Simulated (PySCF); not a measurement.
F$_{3}$Se, charge +1, singlet, geometry from GFN2-xTB, atoms displaced at random by about 0.03 Å a coordinate.

PySCF was given this input:
```python
from pyscf import gto, scf, dft

mol = gto.Mole()
mol.atom = '''
    Se   -0.027875    0.117834    0.309025
    F    -1.166420   -0.891587   -0.376028
    F     0.019425    1.135742   -0.956924
    F     1.273851   -0.767892   -0.025063
'''
mol.basis = 'cc-pvdz'
mol.charge = 1
mol.spin = 0
mol.verbose = 4
mol.build()

mf = dft.RKS(mol)
mf.xc = 'b3lyp'
mf.kernel()
g = mf.nuc_grad_method()
grad = g.kernel()
```

### Question
Give the nuclear repulsion energy at the level B3LYP/cc-pVDZ, gradient (PySCF).

### Answer
349.7699 Eh

### Question
What total energy does B3LYP/cc-pVDZ, gradient give?

### Answer
-2700.6776 Eh

### Question
Predict the HOMO energy from B3LYP/cc-pVDZ, gradient.

### Answer
-18.57 eV

### Question
Estimate the Mulliken (on the basis functions themselves) charges in atom order that B3LYP/cc-pVDZ, gradient returns for this input.

### Answer
Se1 1.50, F2 -0.18, F3 -0.16, F4 -0.15

### Question
Estimate the number of basis functions that B3LYP/cc-pVDZ, gradient returns for this input.

### Answer
69
